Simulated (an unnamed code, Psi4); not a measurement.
Input for Psi4:
```
memory 2 GB

molecule {
1 1
C    -2.84464279    0.04649701    0.04060644
C    -1.48483725    0.02225562    0.02242319
C    -0.76721335   -1.12416684   -0.46941049
C     0.59476820   -1.13705917   -0.48473511
C     1.33864793   -0.02942992   -0.01831570
C     2.80491693   -0.04042694   -0.03932069
C     0.64740215    1.10710817    0.46627047
C    -0.71265377    1.14338300    0.49109166
H    -3.42911114   -0.79014362   -0.31122033
H    -3.38924429    0.90372228    0.40659655
H    -1.33265729   -1.97290228   -0.82446482
H     1.12585374   -2.00167110   -0.85463579
H     3.21163936   -1.01549099   -0.29212431
H     3.20888197    0.29839456    0.91641367
H     3.16210023    0.68717761   -0.77495889
H     1.22144110    1.95096191    0.82007961
H    -1.23723184    2.01098602    0.86265594
}

set {
  basis sto-3g
  scf_type pk
  puream true
  d_convergence 1e-8
  dft_radial_points 99
  dft_spherical_points 590
}

energy('pbe0')
print_variables()
```

Task: Write the same job for the unnamed code.

Result: Several could match; the one computed here: 
Unnamed-code input:
```yaml
crystal:
  periodic: [false, false, false]
  atoms:
    - {symbol: C, position_ang: [-2.84464279, 0.04649701, 0.04060644]}
    - {symbol: C, position_ang: [-1.48483725, 0.02225562, 0.02242319]}
    - {symbol: C, position_ang: [-0.76721335, -1.12416684, -0.46941049]}
    - {symbol: C, position_ang: [0.59476820, -1.13705917, -0.48473511]}
    - {symbol: C, position_ang: [1.33864793, -0.02942992, -0.01831570]}
    - {symbol: C, position_ang: [2.80491693, -0.04042694, -0.03932069]}
    - {symbol: C, position_ang: [0.64740215, 1.10710817, 0.46627047]}
    - {symbol: C, position_ang: [-0.71265377, 1.14338300, 0.49109166]}
    - {symbol: H, position_ang: [-3.42911114, -0.79014362, -0.31122033]}
    - {symbol: H, position_ang: [-3.38924429, 0.90372228, 0.40659655]}
    - {symbol: H, position_ang: [-1.33265729, -1.97290228, -0.82446482]}
    - {symbol: H, position_ang: [1.12585374, -2.00167110, -0.85463579]}
    - {symbol: H, position_ang: [3.21163936, -1.01549099, -0.29212431]}
    - {symbol: H, position_ang: [3.20888197, 0.29839456, 0.91641367]}
    - {symbol: H, position_ang: [3.16210023, 0.68717761, -0.77495889]}
    - {symbol: H, position_ang: [1.22144110, 1.95096191, 0.82007961]}
    - {symbol: H, position_ang: [-1.23723184, 2.01098602, 0.86265594]}
basis:
  gaussian:
    orbitals: STO-3G
hamiltonian:
  xc: pbe0
total_charge: 1
accuracy: high
```

Both were run: Psi4 gave -305.917623 Eh and the unnamed code -305.917621 Eh, 0.001 mEh apart.
